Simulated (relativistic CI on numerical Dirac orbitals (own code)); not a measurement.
# Line list: Electric-dipole lines, Ts⁶⁶⁺

Calculated at this level of theory: Dirac-Coulomb-Breit CI, separate exchange-only KLI orbitals for each configuration, QED by a radiative potential, unscaled Slater integrals (own radial code, finite nucleus).

Configuration list (outside the closed core [Ar] 3d10 4p6 4d10): 4s2 4f5, 4s2 4f4 5s, 4s2 4f3 5s2, 4s2 4f4 5p, 4s2 4f3 5s 5p, 4s 4f6, 4s2 4f3 5p2, 4s2 4f4 6s. Levels of other configurations are missing.

```csv
λ vac (Å),Lower,Upper,A (s⁻¹),gf,Branching (%)
16.383,4s2 4f5 4G°_5/2 [1],4s2 4f4 5s 4H_7/2 [199],1.46e+07,4.71e-06,22.5
17.461,4s2 4f5 4G°_7/2 [2],4s2 4f4 5s 2H_9/2 [200],2.03e+06,9.28e-07,1.8
17.509,4s2 4f5 4G°_7/2 [2],4s2 4f4 5s 4H_7/2 [199],6.82e+06,2.51e-06,10.5
17.675,4s2 4f5 2H°_9/2 [7],4s2 4f4 5s 2H_9/2 [200],7.91e+06,3.70e-06,7.0
17.717,4s2 4f5 2I°_11/2 [8],4s2 4f4 5s 2H_9/2 [200],2.20e+07,1.03e-05,19.4
17.724,4s2 4f5 2H°_9/2 [7],4s2 4f4 5s 4H_7/2 [199],6.28e+06,2.37e-06,9.7
17.887,4s2 4f5 2G°_7/2 [10],4s2 4f4 5s 4H_7/2 [199],6.28e+04,2.41e-08,0.1
18.045,4s2 4f5 2D°_5/2 [12],4s2 4f4 5s 4H_7/2 [199],1.50e+05,5.85e-08,0.2
18.050,4s2 4f5 2H°_11/2 [13],4s2 4f4 5s 2H_9/2 [200],6.86e+06,3.35e-06,6.0
18.867,4s2 4f5 6H°_9/2 [16],4s2 4f4 5s 2H_9/2 [200],7.40e+05,3.95e-07,0.7
18.922,4s2 4f5 6H°_9/2 [16],4s2 4f4 5s 4H_7/2 [199],1.71e+05,7.34e-08,0.3
18.989,4s2 4f5 6F°_5/2 [17],4s2 4f4 5s 4H_7/2 [199],8.16e+05,3.53e-07,1.3
18.993,4s2 4f5 6H°_11/2 [21],4s2 4f4 5s 2H_9/2 [200],3.76e+05,2.03e-07,0.3
19.133,4s2 4f5 4G°_7/2 [26],4s2 4f4 5s 2H_9/2 [200],3.18e+06,1.75e-06,2.8
19.144,4s2 4f5 4I°_9/2 [28],4s2 4f4 5s 2H_9/2 [200],7.02e+05,3.86e-07,0.6
19.189,4s2 4f5 4G°_7/2 [26],4s2 4f4 5s 4H_7/2 [199],7.74e+06,3.42e-06,11.9
19.200,4s2 4f5 4H°_9/2 [33],4s2 4f4 5s 2H_9/2 [200],7.63e+06,4.21e-06,6.7
19.200,4s2 4f5 4I°_9/2 [28],4s2 4f4 5s 4H_7/2 [199],1.77e+06,7.84e-07,2.7
19.209,4s2 4f5 2H°_11/2 [35],4s2 4f4 5s 2H_9/2 [200],9.51e+06,5.26e-06,8.4
19.257,4s2 4f5 4H°_9/2 [33],4s2 4f4 5s 4H_7/2 [199],4.26e+06,1.89e-06,6.5
19.396,4s2 4f5 4G°_5/2 [39],4s2 4f4 5s 4H_7/2 [199],3.94e+06,1.78e-06,6.1
19.429,4s2 4f5 2H°_11/2 [42],4s2 4f4 5s 2H_9/2 [200],1.34e+07,7.61e-06,11.9
19.451,4s2 4f5 2F°_7/2 [41],4s2 4f4 5s 4H_7/2 [199],2.28e+06,1.03e-06,3.5
19.497,4s2 4f5 4G°_5/2 [43],4s2 4f4 5s 4H_7/2 [199],3.57e+06,1.63e-06,5.5
19.502,4s2 4f5 2H°_11/2 [46],4s2 4f4 5s 2H_9/2 [200],7.31e+06,4.17e-06,6.4
19.535,4s2 4f5 2F°_7/2 [49],4s2 4f4 5s 2H_9/2 [200],6.69e+05,3.83e-07,0.6
19.594,4s2 4f5 2F°_7/2 [49],4s2 4f4 5s 4H_7/2 [199],2.02e+06,9.30e-07,3.1
19.598,4s2 4f5 2D°_5/2 [50],4s2 4f4 5s 4H_7/2 [199],3.98e+05,1.83e-07,0.6
19.763,4s2 4f5 4I°_9/2 [53],4s2 4f4 5s 2H_9/2 [200],7.62e+06,4.46e-06,6.7
19.824,4s2 4f5 4I°_9/2 [53],4s2 4f4 5s 4H_7/2 [199],1.44e+06,6.77e-07,2.2
19.898,4s2 4f5 2H°_11/2 [57],4s2 4f4 5s 2H_9/2 [200],4.38e+06,2.60e-06,3.9
20.005,4s2 4f5 2H°_9/2 [58],4s2 4f4 5s 4H_7/2 [199],3.20e+05,1.54e-07,0.5
20.075,4s2 4f5 2H°_11/2 [61],4s2 4f4 5s 2H_9/2 [200],8.22e+05,4.96e-07,0.7
20.103,4s2 4f5 4F°_9/2 [62],4s2 4f4 5s 2H_9/2 [200],1.31e+05,7.93e-08,0.1
20.180,4s2 4f5 4D°_5/2 [64],4s2 4f4 5s 4H_7/2 [199],1.52e+05,7.45e-08,0.2
20.247,4s2 4f5 4F°_5/2 [65],4s2 4f4 5s 4H_7/2 [199],1.75e+06,8.59e-07,2.7
20.499,4s2 4f5 2H°_9/2 [69],4s2 4f4 5s 2H_9/2 [200],2.66e+06,1.67e-06,2.3
20.804,4s2 4f5 6F°_7/2 [73],4s2 4f4 5s 4H_7/2 [199],1.76e+05,9.13e-08,0.3
20.995,4s2 4f5 4K°_11/2 [89],4s2 4f4 5s 2H_9/2 [200],1.28e+05,8.49e-08,0.1
21.077,4s2 4f5 2H°_11/2 [94],4s2 4f4 5s 2H_9/2 [200],1.36e+05,9.06e-08,0.1
21.130,4s2 4f5 4H°_7/2 [93],4s2 4f4 5s 4H_7/2 [199],1.67e+05,8.95e-08,0.3
21.267,4s2 4f5 2H°_11/2 [105],4s2 4f4 5s 2H_9/2 [200],2.67e+05,1.81e-07,0.2
21.384,4s2 4f5 4G°_9/2 [110],4s2 4f4 5s 2H_9/2 [200],2.11e+05,1.45e-07,0.2
21.702,4s2 4f5 2F°_5/2 [121],4s2 4f4 5s 4H_7/2 [199],1.83e+05,1.03e-07,0.3
21.769,4s2 4f5 2H°_9/2 [126],4s2 4f4 5s 2H_9/2 [200],2.31e+05,1.64e-07,0.2
```

Terms are leading LS components. Brackets give the number of a level in order of energy, since labels repeat. The list gives strong lines, with weight on those to low levels, without lines whose two gauges differ by over a factor of 2.5, among the lowest 200 of 2907 levels, so that lines to higher ones, which can be the strongest, are missing. Levels whose partners in the same complex of configurations lie outside the list can be far off, and so can their lines. Rates are taken at the computed energies, electric ones in the length gauge.

At this charge energies of transitions that change n are usually good to better than 1 %, and those within a shell (Δn = 0) to a few per cent.

LS names give the leading component of a level, which can be under half, so a name can repeat, a term be missing and a line seem to break the LS rules.

The calculation behind this took 2.2 s of wall time on one thread (processor not recorded).
